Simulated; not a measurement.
Results of a calculation; reference values are marked as such.
All-electron atom: Mc I in [Rn] 5f14 6d9 7s2 7p3 6f1 (a chosen configuration; the ground configuration is not known). Code: a radial shooting solver on a logarithmic mesh with Libxc functionals. Model: Dirac Kohn-Sham, PBEsol, spin-unpolarised, spherical densities, finite nucleus; open shells are shared between the two j in proportion to 2j + 1; Fermi nuclear charge, rms radius 6.1 fm (estimated from 0.836 A^(1/3) + 0.57 fm).

Unscreened Slater integrals over Kohn-Sham orbitals (hartree). Large and small components are both included.

integral,value
"F0(6f7/2,6f7/2)",0.052928
"F2(6f7/2,6f7/2)",0.030308
"F4(6f7/2,6f7/2)",0.020557
"F6(6f7/2,6f7/2)",0.015343
"F0(6f7/2,6f5/2)",0.052937
"F2(6f7/2,6f5/2)",0.030305
"F4(6f7/2,6f5/2)",0.020554
"G2(6f7/2,6f5/2)",0.030305
"G4(6f7/2,6f5/2)",0.020554
"G6(6f7/2,6f5/2)",0.015339
"F0(6f7/2,7p3/2)",0.065547
"F2(6f7/2,7p3/2)",0.0047536
"G2(6f7/2,7p3/2)",0.00075276
"G4(6f7/2,7p3/2)",0.00048198
"F0(6f7/2,7p1/2)",0.065608
"G4(6f7/2,7p1/2)",0.00021676
"F0(6f5/2,6f5/2)",0.052946
"F2(6f5/2,6f5/2)",0.030302
"F4(6f5/2,6f5/2)",0.020550
"F0(6f5/2,7p3/2)",0.065602
"F2(6f5/2,7p3/2)",0.0047787
"G2(6f5/2,7p3/2)",0.00077238
"G4(6f5/2,7p3/2)",0.00049446
"F0(6f5/2,7p1/2)",0.065666
"G2(6f5/2,7p1/2)",0.00035286
"F0(7p3/2,7p3/2)",0.29358
"F2(7p3/2,7p3/2)",0.16057
"F0(7p3/2,7p1/2)",0.32831
"G2(7p3/2,7p1/2)",0.14579
"F0(7p1/2,7p1/2)",0.38782

The run behind this took 0.45 s of wall time on one thread (processor not recorded).
